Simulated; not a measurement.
One change: `C[CH](C)[Sn][F]` becomes `CC(C)BCl`.

PBE0-D4/def2-TZVP geometries, multiplicity 1. Each molecule was computed in one conformer, which needn't be the lowest.

Elements past krypton have def2 core potentials.

```csv
property,`C[CH](C)[Sn][F]`
HOMO energy (PBE0/def2-TZVPP) / eV,-6.17
HOMO energy (ωB97M-V/def2-TZVPP) / eV,-8.22
LUMO energy (PBE/def2-TZVPP) / eV,-3.24
size of the dipole moment (B3LYP/def2-TZVPP) / D,2.74
HOMO energy (B3LYP/def2-TZVPP) / eV,-6.01
HOMO–LUMO gap (PBE0/def2-TZVPP) / eV,3.65
```

Question: What does the change do to each property? (Estimate.)

Answer: the program gave:
```tsv
property	`CC(C)BCl`	shift
HOMO energy (PBE0/def2-TZVPP) / eV	-8.17	-2.00
HOMO energy (ωB97M-V/def2-TZVPP) / eV	-10.45	-2.23
LUMO energy (PBE/def2-TZVPP) / eV	-2.19	1.05
size of the dipole moment (B3LYP/def2-TZVPP) / D	1.29	-1.45
HOMO energy (B3LYP/def2-TZVPP) / eV	-7.97	-1.96
HOMO–LUMO gap (PBE0/def2-TZVPP) / eV	6.97	3.32
```

With PBE0 the HOMO falls by 2.00 eV and the LUMO rises by 1.32 eV, so the gap widens by about 3.32 eV. PBE moves the HOMO by -1.68 eV and ωB97M-V by -2.23 eV. The zero-point energy changes by 35.1 kJ/mol with +3 modes. Dipoles are sizes alone; their direction can turn.

B3LYP here is the variant with VWN-RPA as its local correlation; programs differ in this.

Positive LUMOs are unbound, so they and the gaps depend on the basis.

Wall-clock times of runs on species here (12 to 13 atoms): PBE0-D4/def2-TZVPP single point (2 runs), 3.2 to 3.3 s each; B97M-V/def2-TZVPP single point (2 runs), 11 to 12 s each; PBE0-D4/def2-TZVP relaxation (2 runs), 34 to 49 s each; PBE0-D4/def2-TZVP vibrational analysis (2 runs), 3.2 to 3.4 min each. They ran on 4 threads of Arm Neoverse V1 or Arm Neoverse V2. The hosts were shared with other jobs. The program was a development build.
